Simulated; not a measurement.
Ideal-gas functions of ClFHOSn, SMILES `[OH][Sn]([F])[Cl]` radical at 400 K and 1 bar, from a frequency run at PBE0-D4/def2-TZVP.

Molar mass 190.17 g/mol, point group C1 (symmetry number 1), electronic degeneracy 2, moments of inertia 108.111, 220.612, 278.18 u Å². Harmonic wavenumbers (cm⁻¹, unscaled): 109, 130, 159, 237, 360, 599, 605, 844, 3845.

Use S(trans) = R[1.5 ln M + 2.5 ln T − 1.1517]; rotational temperatures θ = 24.2544 K / I; S(rot) = R[ln(√π/σ · √(T³/θAθBθC)) + 1.5]; for each mode x = 1.438777 ν̃/T, S = R[x/(eˣ − 1) − ln(1 − e⁻ˣ)] and H = RT x/(eˣ − 1); 1 cm⁻¹ = 0.0119627 kJ/mol; R = 8.31446 J/(mol·K).

Problem. By hand: the entropy, in J/(mol·K).

Solution. Translation 180.4. Rotation: θ = 0.2243, 0.1099, 0.0872 K, giving 117.5. Vibration, mode by mode: 16.15, 14.71, 13.07, 9.89, 6.72, 3.37, 3.32, 1.68, 0.00, in all 68.9. Electronic 5.8. Sum 372.6 J/(mol·K).

Problem. By hand: H − E and G − E in kJ/mol, counted from the electronic energy.

Solution. Zero-point energy ½ × 6888 × 0.0119627 = 41.2; thermal vibration 13.9; translation, rotation and pV give 4 RT = 13.3. H − E = 68.4 kJ/mol, and G − E = 68.4 − 400 × 372.6/1000 = -80.6 kJ/mol.

Vibration gives 18 % of the entropy, 30.9 J/(mol·K) of it from the modes under 150 cm⁻¹: soft modes count most, and the harmonic formula is weakest for them. The sum counts one conformer and one mirror image; others add a mixing term.

Wall times of runs on this molecule (5 atoms): PBE0-D4/def2-TZVP relaxation, 18 s; PBE0-D4/def2-TZVP vibrational analysis, 43 s. They ran on 4 threads of Intel Xeon Platinum 8488C. The hosts were shared with other jobs. The program was a development build.
